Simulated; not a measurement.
Results of a calculation; reference values are marked as such.
Neutral mendelevium inside a hard spherical wall (all orbitals vanish at R), configuration held at [Rn] 5f13 7s2 and not refilled when levels cross. Code: a radial shooting solver on a logarithmic mesh with Libxc functionals. Model: scalar-relativistic Kohn-Sham, r2SCAN, spin-polarised, spherical densities, finite nucleus; open shells are filled with parallel spins first (spin-orbit coupling, left out, can overturn this in heavy ions); meta-GGA in the generalised Kohn-Sham scheme; Fermi nuclear charge, rms radius 5.89 fm (estimated from 0.836 A^(1/3) + 0.57 fm). Eigenvalues in eV for spin up, with the zero of energy where the potential of the charges vanishes at infinity; a dash marks a level that is unbound or too diffuse for the functional's potential to be trusted. A positive occupied level is held by the wall or, in an anion where self-interaction has pushed it up, behind a barrier. The pressure on the wall is -dE/dV.

R (bohr) = free: E (hartree) -35612.7090; kinetic (hartree) 43759.916; e(6s) -63.497; e(6p) -26.415; e(5f) -5.985; e(7s) -4.189; e(7p, empty) -0.546; e(6d, empty) -0.158; pressure (GPa) 0
R (bohr) = 12: E (hartree) -35612.7089; kinetic (hartree) 43759.918; e(6s) -63.479; e(6p) -26.397; e(5f) -5.968; e(7s) -4.176; e(7p, empty) -0.471; e(6d, empty) -0.127; pressure (GPa) 0.00308
R (bohr) = 8: E (hartree) -35612.6976; kinetic (hartree) 43760.012; e(6s) -62.997; e(6p) -25.922; e(5f) -5.494; e(7s) -3.760; e(7p, empty) 0.639; e(6d, empty) 0.439; pressure (GPa) 0.419
R (bohr) = 5: E (hartree) -35612.4760; kinetic (hartree) 43761.115; e(6s) -60.026; e(6p) -23.110; e(5f) -2.548; e(7s) 0.605; e(7p, empty) 9.265; e(6d, empty) 4.199; pressure (GPa) 23.2
R (bohr) = 4: E (hartree) -35611.9695; kinetic (hartree) 43763.391; e(6s) -56.618; e(6p) -19.998; e(5f) 0.981; e(7s) 8.177; e(7p, empty) 22.163; e(6d, empty) 9.093; pressure (GPa) 138
R (bohr) = 2.5: E (hartree) -35604.7887; kinetic (hartree) 43793.809; e(6s) -33.696; e(6p) 4.926; e(5f) 26.965; e(7s) 78.424; e(7p, empty) 118.47; e(6d, empty) 47.156; pressure (GPa) 5840
R (bohr) = 2: E (hartree) -35589.4927; kinetic (hartree) 43851.844; e(6s) -2.162; e(6p) 45.216; e(5f) 60.192; e(7s) 185.73; e(7p, empty) 248.93; e(6d, empty) 104.52; pressure (GPa) 31700

Run times: 7 timed runs behind this needed 0.36 to 0.48 s of wall time each (median 0.4 s), on one thread (processor not recorded).
